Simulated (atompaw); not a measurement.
Cutoff test, strontium, PAW (atompaw)

atompaw 4.2.0.5 input, output lines left out:

```
Sr 38
LDA-PW scalarrelativistic loggrid 1500 logderivrange -5 5 251
5 5 4 0 0 0
5 0 1.5
5 1 0
4 2 0.5
0 0 0
c
c
c
v
v
c
c
v
v
c
v
2
3.00 2.85 2.60 2.05
n
n
y
0.4
n
custom polynom vanderbiltortho besselshape
bessel
1.45
1.90
2.80
3.00
3.00
3.00
```

The pseudo-atom Hamiltonian at the reference potential is diagonalised in spherical Bessel functions j_l(qr) that vanish at 20 bohr, with q² up to the cutoff. All-electron valence levels (Ry): 4s -2.9627, 5s -0.2564, 4p -1.6386, 5p -0.0928, 4d -0.0838.

How do the lowest levels (Ry) of each channel move with the cutoff, and are there ghosts?

```tsv
cutoff (Ry)	s #1	s #2	p #1	p #2	p #3	d #1	f #1	Σ f·Δε (mRy)
8	-2.8876	-0.2544	-1.6336	-0.0927	0.0426	-0.0821	0.0875	184.0
12	-2.9004	-0.2563	-1.6378	-0.0927	0.0425	-0.0836	0.0875	129.6
15	-2.9179	-0.2563	-1.6383	-0.0928	0.0425	-0.0837	0.0875	91.6
21	-2.9534	-0.2564	-1.6386	-0.0928	0.0425	-0.0838	0.0875	18.9
30	-2.9618	-0.2564	-1.6386	-0.0928	0.0425	-0.0838	0.0875	1.8
40	-2.9621	-0.2564	-1.6386	-0.0928	0.0425	-0.0838	0.0875	1.1
45	-2.9623	-0.2564	-1.6386	-0.0928	0.0425	-0.0838	0.0875	0.8
55	-2.9626	-0.2564	-1.6386	-0.0928	0.0425	-0.0838	0.0875	0.2
400	-2.9627	-0.2564	-1.6386	-0.0928	0.0425	-0.0838	0.0875	0.0
```

Result: no extra level below or beside the all-electron valence levels (s, p, d, f tested); 10 mRy is reached at 25 Ry and 1 mRy at 45 Ry.

Time and hardware: the atompaw run behind this took 5 s of wall time on one thread (processor not recorded).
